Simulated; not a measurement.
Neutral rutherfordium inside a hard spherical wall (all orbitals vanish at R), configuration held at [Rn] 5f14 6d2 7s2 and not refilled when levels cross. Method: scalar-relativistic Kohn-Sham, PBE, spin-polarised, spherical densities, finite nucleus; open shells are filled with parallel spins first (spin-orbit coupling, left out, can overturn this in heavy ions); Fermi nuclear charge, rms radius 5.95 fm (estimated from 0.836 A^(1/3) + 0.57 fm); computed with a radial shooting solver on a logarithmic mesh with Libxc functionals. Eigenvalues in eV for spin up, with the zero of energy where the potential of the charges vanishes at infinity; a dash marks a level that is unbound or too diffuse for the functional's potential to be trusted. A positive occupied level is held by the wall or, in an anion where self-interaction has pushed it up, behind a barrier. The pressure on the wall is -dE/dV.

R (bohr)  E (hartree)  kinetic (hartree)    e(6p)    e(5f)   e(7s)   e(6d)  e(7p, empty)  e(7d, empty)  pressure (GPa)
free      -38460.9068          48102.539  -33.590  -17.443  -6.192  -2.505        -1.368             -               0
20        -38460.9068          48102.539  -33.590  -17.443  -6.192  -2.505        -1.368         0.684        < 0.0001
12        -38460.9066          48102.540  -33.570  -17.423  -6.178  -2.488        -1.304         1.877         0.00227
10        -38460.9057          48102.548  -33.494  -17.345  -6.126  -2.423        -1.135         2.992          0.0248
8         -38460.8985          48102.602  -33.140  -16.979  -5.868  -2.116        -0.495         5.511           0.321
7         -38460.8826          48102.706  -32.632  -16.452  -5.458  -1.662         0.379         8.052            1.24
6         -38460.8349          48102.976  -31.602  -15.371  -4.496  -0.692         2.271        12.578            5.14
4         -38460.1677          48105.945  -25.743   -8.944   4.556   6.237        18.095        40.685             139
3.5       -38459.4499          48109.019  -22.177   -4.878  12.491  11.282        30.772        59.665             399
3         -38457.7589          48116.258  -15.720    2.374  28.788  20.800        54.953        92.973            1360
1.5       -38374.6064          48419.978   164.49   137.30  463.73  262.84        577.21        691.14          268000

Cost: 11 timed runs behind this took 0.33 to 0.45 s of wall time each (median 0.41 s), on one thread (processor not recorded).
